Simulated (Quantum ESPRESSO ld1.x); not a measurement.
ld1.x (Quantum ESPRESSO 7.5) input

```
 &input
    atom='Cm',
    iswitch=1,
    rel=1,
    dft='RXC-VWN',
    config='[Rn] 5f5 7p2',
    verbosity='high',
    prefix='ld1',
    max_out_wfc=37,
    file_charge='ld1.rho',
 /
```

Command: `OMP_NUM_THREADS=1 ld1.x < ld1.in > ld1.out`

Output (excerpt):

```
     Program LD1 v.7.5 starts

     --------------------------- All-electron run ----------------------------

     scalar relativistic calculation

     atomic number is 96.00
     dft =RXC-VWN   lsd =0 sic =0 latt =0  beta=0.20 tr2=1.0E-14
     Exchange-correlation= RXC-VWN
                           (   3   2   0   0   0   0   0)
     mesh =2147 r(mesh) =  99.84828 a.u. xmin = -8.00 dx = 0.00800
     1 Ry =  13.60569312 eV, c = 137.03599908

     n l     nl                  e(Ry)          e(Ha)          e(eV)
     1 0     1S 1( 2.00)   -9409.483350328   -4704.741675164-128022.5429105
     2 0     2S 1( 2.00)   -1792.487362475    -896.243681237 -24388.0329807
     2 1     2P 1( 6.00)   -1467.585894169    -733.792947085 -19967.5233077
     3 0     3S 1( 2.00)    -461.727521997    -230.863760998  -6282.1229707
     3 1     3P 1( 6.00)    -372.407040114    -186.203520057  -5066.8559046
     4 0     4S 1( 2.00)    -123.110956399     -61.555478199  -1675.0098928
     4 1     4P 1( 6.00)     -93.958284174     -46.979142087  -1278.3675808
     3 2     3D 1(10.00)    -300.242821174    -150.121410587  -4085.0116873
     5 0     5S 1( 2.00)     -30.539662300     -15.269831150   -415.5132733
     5 1     5P 1( 6.00)     -21.265238356     -10.632619178   -289.3283073
     4 2     4D 1(10.00)     -66.460239755     -33.230119878   -904.2376270
     6 0     6S 1( 2.00)      -6.914133590      -3.457066795    -94.0715798
     5 2     5D 1(10.00)     -11.988898362      -5.994449181   -163.1172720
     4 3     4F 1(14.00)     -37.829815519     -18.914907759   -514.7008608
     6 1     6P 1( 6.00)      -4.522418363      -2.261209182    -61.5306364
     5 3     5F 1( 5.00)      -3.423856846      -1.711928423    -46.5839455
     7 1     7P 1( 2.00)      -1.548376803      -0.774188402    -21.0667396

     final scf error:  7.9E-15 reached in  32 iterations

     Etot =  -62261.895836 Ry,  -31130.947918 Ha, -847116.248005 eV

     Ekin =   74457.606567 Ry,   37228.803283 Ha, 1013047.345618 eV
     Encl = -158614.276815 Ry,  -79307.138407 Ha,-2158057.175267 eV
     Eh   =   22733.226579 Ry,   11366.613289 Ha,  309301.304524 eV
     Exc  =    -838.452167 Ry,    -419.226083 Ha,  -11407.722880 eV
```

Run on one thread of a shared host, so times are rough (Intel(R) Xeon(R) Processor @ 2.60GHz): 0.78 s of CPU time, 1.7 s wall, 32 iterations on 2147 mesh points.
